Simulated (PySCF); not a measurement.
A PySCF script (with the pyscf-properties extension) for the NMR shieldings of SMILES C(C[S][GeH2][CH3])C(F)F, C4H10F2GeS, on a GFN2-xTB geometry:

```python
import basis_set_exchange as bse
import numpy as np
from pyscf import gto, dft
from pyscf.prop import nmr

atoms = """
C     3.745175   -0.389592   -0.330974
Ge    1.831256   -0.413437   -0.777752
S     0.762654    0.855541    0.696025
C    -0.876677    1.029752   -0.090151
C    -1.740878   -0.203246    0.133558
C    -3.118029   -0.027433   -0.488310
F    -3.022339    0.175725   -1.826037
F    -3.748417    1.061474    0.013918
H     4.314428   -0.999642   -1.026260
H     4.126069    0.628064   -0.364874
H     3.896086   -0.776208    0.673913
H     1.526942    0.127416   -2.160293
H     1.282586   -1.830110   -0.766030
H    -1.328114    1.903052    0.379845
H    -0.742174    1.223066   -1.154912
H    -1.864264   -0.384216    1.202281
H    -1.274323   -1.079439   -0.323551
H    -3.778742   -0.894449   -0.331574
"""
names = dict.fromkeys(["C", "Ge", "S", "F", "H"], "pcSseg-1")
basis = {el: gto.basis.parse(bse.get_basis(n, elements=[el], fmt="nwchem")) for el, n in names.items()}
mol = gto.M(atom=atoms, basis=basis, charge=0, verbose=0)
mf = dft.RKS(mol, xc="PBE0")
mf.grids.level = 2
mf.grids.alignment = dft.numint.BLKSIZE   # the property module wants whole blocks of grid points
mf.conv_tol = 1e-9
mf.kernel()

calc = nmr.RKS(mf)   # GIAO
C = mf.mo_coeff
Co = C[:, mf.mo_occ > 0]
resp = mf.gen_response(singlet=True, hermi=2)
def vind(x):   # induced exchange potential for any number of trial vectors
    d = np.einsum("pi,xij,qj->xpq", C, 2 * x.reshape(-1, C.shape[1], Co.shape[1]), Co, optimize=True)
    return np.einsum("xpq,pi,qj->xij", resp(d - d.transpose(0, 2, 1)), C, Co, optimize=True).ravel()
mo1, _ = nmr.rhf.solve_mo1(calc, with_cphf=vind)
sigma = calc.kernel(mo1)
for i, s in enumerate(sigma):   # ppm
    print("%2d %-2s %9.2f" % (i, mol.atom_pure_symbol(i), np.trace(s) / 3))
```

Question: What are the results?

Answer: 
```
 0 C     191.09
 1 Ge   1398.45
 2 S     664.10
 3 C     159.67
 4 C     143.75
 5 C      66.14
 6 F     315.79
 7 F     316.73
 8 H      31.26
 9 H      30.99
10 H      31.08
11 H      27.02
12 H      26.72
13 H      28.75
14 H      28.97
15 H      29.72
16 H      29.69
17 H      25.47
```

These numbers come from an equivalent density-fitted implementation of the same equations, which agrees with the script to about 0.01 ppm for H and up to a few tenths of a ppm for heavy atoms, so last digits may differ.

Relativistic effects, spin–orbit coupling among them, are left out; they matter for Ge and for the light atoms bonded to it.

Size and cost of the density-fitted run: 217 basis functions, 57 s wall time on 1 thread of an Arm Neoverse V1, shared host; peak memory 0.95 GiB.
